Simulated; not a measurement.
Reactions of CH5FOSSi (`O[SiH](S)CF`).

Calculated with an electronic-structure code (gas phase, PBE0-D4/def2-TZVP geometries, no zero-point term in ΔE). CCSD(T)/CBS adds triple-zeta CCSD(T) − MP2 to the extrapolated MP2 energy (def2 sets, frozen cores). This one scheme is used for every species. DFT in def2-TZVPP. B3LYP here is the variant with VWN-RPA as its local correlation; programs differ in this. Triplets are unrestricted, without spin–orbit coupling. One conformer a species, not always the lowest.

| reaction | B3LYP-D4 (kJ/mol) | B2PLYP (kJ/mol) | CCSD/CBS(def2) (kJ/mol) |
| --- | --- | --- | --- |
| `O[SiH](S)CF` + CH₄ → `C[SiH](O)CF` + H₂S | 70 | 69 | 67 |
| `O[SiH](S)CF` → `[CH2]` (triplet) + `O[SiH](F)S` | 216 | 205 | 199 |
| `O[SiH](S)CF` + `CC(C)BCl` → `O[SiH](Cl)CF` + `CC(C)BS` | -37 | -38 | -36 |
| `O[SiH](S)CF` + SiH₄ → `FC[SiH]([SiH3])S` + H₂O | 105 | 113 | 105 |

**Question.** Give the CCSD(T)/CBS values in the same order. (Estimate.)

**Answer.** The calculation gave: 69, 212, -36, 102 kJ/mol.

Largest T1 diagnostic: 0.012, for `FC[SiH]([SiH3])S`.

Wall-clock times of runs on species here (3 to 14 atoms): PBE0-D4/def2-TZVPP single point (12 runs), 0.2 to 4.4 s each; CCSD(T)/def2-TZVPP single point (12 runs), 0.3 s to 4.4 min each. They ran on 2 to 4 threads of various AMD EPYC, Arm Neoverse and Intel Xeon processors (where recorded). Some hosts were shared, and the program was a development build.
